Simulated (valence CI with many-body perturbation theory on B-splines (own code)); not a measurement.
Values are calculated unless marked as measured or tabulated.
Hyperfine factors and g values of Mt LXXI

Method: configuration interaction combined with many-body perturbation theory (CI+MBPT): three valence electrons over a frozen Dirac-Fock core [Kr], radial functions for each j: 9 s, 9 p, 10 d, 8 f, 5 g, 3 h, 1 i, with the one-electron correlation potential Σ1, the two-electron term Σ2, the three-electron term Σ3, Breit, model QED; selected CI, second order for the rest (own B-spline code, finite nucleus).

The last digits are not significant, and no measured levels were compared; by estimate large intervals hold to a few tenths of a per cent, small ones and those within an open d or f shell to about a per cent. The list stops below the first excitations out of the core. Only levels of the ground parity were solved; by the run's estimate the other parity begins above the list, which can be wrong where configurations are misplaced.

A/g_I is the dipole constant over the nuclear g factor μ/I (μ in nuclear magnetons, uniformly magnetised nucleus), B/Q the quadrupole constant per barn. Both hold the static response of the core; the bare values leave it out. Large factors of s and p1/2 electrons are usually good to 5 to 10 %; those of open d and f shells near neutrality can be off by tens of per cent, and small factors of p3/2, d and f electrons come from cancelling terms and can be off by a factor of two or in sign, in half-filled shells by more. B is blank for J = 1/2, where it vanishes, and for nearly pure S terms. Energies count from the lowest level.

Levels are named by their leading jj configuration (3d3/2^4 stands for four electrons in 3d with j = 3/2), which in mixed levels can hold well under half, so a name can repeat and another be missing. Letters in brackets count levels of one name in rising energy.

```tsv
Level	E (cm⁻¹)	g	A/g_I (MHz)	A/g_I bare	B/Q (MHz/b)	B/Q bare
(4d3/2^3) J=3/2	0	0.764	140000	139000	-113000	-110000
(4d3/2^2 4d5/2) J=5/2 [a]	1079800	1.060	75500	76700	-63300	-61800
(4d3/2^2 4d5/2) J=3/2	1108400	1.143	59000	61100	-11500	-11000
(4d3/2^2 4d5/2) J=9/2	1134800	1.016	87700	88600	109000	104000
(4d3/2^2 4d5/2) J=7/2	1139300	1.024	84900	85900	47400	45300
(4d3/2^2 4d5/2) J=1/2	1139500	1.755	-77400	-69400		
(4d3/2^2 4d5/2) J=5/2 [b]	1273400	1.188	49700	52200	182000	175000
```

Run time: the calculation behind this needed 56 s of wall time on one thread of Arm Neoverse V1. The host was shared with other jobs.
